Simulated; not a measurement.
Consider the formal exchange of groups at the Si–Si bond: `O[SiH](I)[SiH2]F` + `FC[SiH3]` → `F[SiH2]C(F)[SiH3]` + `O[SiH2]I`.

Isolated molecules relaxed with PBE0-D4/def2-TZVP; ΔE leaves out vibrations. CCSD(T)/CBS is the MP2 limit (def2-TZVPP, def2-QZVPP) plus CCSD(T) − MP2 in def2-TZVPP, frozen cores. Functionals use def2-TZVPP. def2 core potentials past Kr. For I outer-core shells are correlated without core-valence functions, which leaves a few kJ/mol of doubt a bond. One conformer a species, not always the lowest.

```
             level  ΔE (kcal/mol)
           ωB97X-V           -0.2
     HF/def2-TZVPP           -0.9
SCS-MP2/def2-QZVPP           -1.4
      HF/CBS(def2)           -1.0
```

Problem. What does CCSD(T)/CBS give? (An estimate is asked.)

Solution. The calculation gave: -0.4 kcal/mol. The listed levels differ from it by 0.2, -0.5, -1.0, -0.6 kcal/mol.

Largest T1 diagnostic among the species: 0.012.

CCSD(T)/CBS has its own doubt, a few kJ/mol and more with outer-core shells, so smaller differences from it don't rank the levels.

Wall-clock times of runs on species here (6 to 11 atoms): PBE0-D4/def2-TZVPP single point (4 runs), 1.7 to 14 s each; CCSD(T)/def2-TZVPP single point (4 runs), 23 s to 3.9 min each. They ran on 2 to 4 threads of various AMD EPYC, Arm Neoverse and Intel Xeon processors. The hosts were shared, so the times are rough. The program was a development build.
